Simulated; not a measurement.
Reactions of Ge$_{2}$H$_{6}$O$_{2}$ (`[OH][GeH]([OH])[GeH3]`).

Program: an electronic-structure code. Geometries: PBE0-D4/def2-TZVP. ΔE: electronic, gas phase. CCSD(T)/CBS is the MP2 limit (def2-TZVPP, def2-QZVPP) plus CCSD(T) − MP2 in def2-TZVPP, frozen cores. This one scheme is used for every species. Functionals use def2-TZVPP. B3LYP here is the variant with VWN-RPA as its local correlation; programs differ in this. For Ge outer-core shells are correlated without core-valence functions, which leaves a few kJ/mol of doubt a bond. Scalar relativity is left out up to krypton. One conformer a species, not always the lowest.

```tsv
reaction	CCSD(T)/CBS(def2) (kJ/mol)
`[OH][GeH]([OH])[GeH3]` + `CO[B](C)[AlH2]` → `C[B]([AlH2])[GeH3]` + `C[O][GeH]([OH])[OH]`	109
`[OH][GeH]([OH])[GeH3]` + `C=C(N)O` → `C=C(N)[O][GeH3]` + `[OH][GeH2][OH]`	?
`[OH][GeH]([OH])[GeH3]` + `FCC(F)Cl` → `FC[CH](Cl)[GeH3]` + `[OH][GeH]([OH])[F]`	-118
`[OH][GeH]([OH])[GeH3]` + SiH₄ → `[OH][GeH]([OH])[SiH3]` + GeH₄	18
`[OH][GeH]([OH])[GeH3]` + `[NH2][GeH3]` → `[GeH3][NH][GeH3]` + `[OH][GeH2][OH]`	20
`[OH][GeH]([OH])[GeH3]` + `F[SiH](F)S` → `F[SiH](F)[S][GeH3]` + `[OH][GeH2][OH]`	?
`[OH][GeH]([OH])[GeH3]` + `C=C[SiH2]O[SiH3]` → `[OH][GeH]([OH])[O][SiH3]` + `C=C[SiH2][GeH3]`	50
`[OH][GeH]([OH])[GeH3]` + `CC=O` → `O=C[CH2][GeH3]` + `[OH][GeH2][OH]`	37
`[OH][GeH]([OH])[GeH3]` + `FCC(F)(F)F` → `[OH][GeH]([OH])[CH2]F` + `F[C](F)(F)[GeH3]`	?
`[OH][GeH]([OH])[GeH3]` + `N[SiH2]S` → `N[SiH2][S][GeH3]` + `[OH][GeH2][OH]`	-25
```

(1) Fill in the missing values. (An estimate is asked.)

Largest T1 diagnostic: 0.014, for `CC=O`.

Answers

(1) The program gave: `[OH][GeH]([OH])[GeH3]` + `C=C(N)O` → `C=C(N)[O][GeH3]` + `[OH][GeH2][OH]`: +5.3 kJ/mol; `[OH][GeH]([OH])[GeH3]` + `F[SiH](F)S` → `F[SiH](F)[S][GeH3]` + `[OH][GeH2][OH]`: -26.1 kJ/mol; `[OH][GeH]([OH])[GeH3]` + `FCC(F)(F)F` → `[OH][GeH]([OH])[CH2]F` + `F[C](F)(F)[GeH3]`: +63.0 kJ/mol.

Wall-clock times of runs on species here (5 to 13 atoms): PBE0-D4/def2-TZVPP single point (27 runs), 0.45 to 11 s each on 2 to 4 threads; CCSD(T)/def2-QZVPP single point (2 runs), 12 to 33 s each on 2 threads; PBE0-D4/def2-TZVP relaxation (27 runs), 2 s to 3.9 min each on 2 to 4 threads, plus one NVIDIA H100 GPU for 3 of the runs; CCSD(T)/def2-TZVPP single point (27 runs), 1 s to 7.1 min each on 2 to 4 threads, plus one NVIDIA H100 GPU for 3 of the runs. They ran on various AMD EPYC, Arm Neoverse and Intel Xeon processors (where recorded). Some hosts and some GPUs were shared, and the program was a development build.
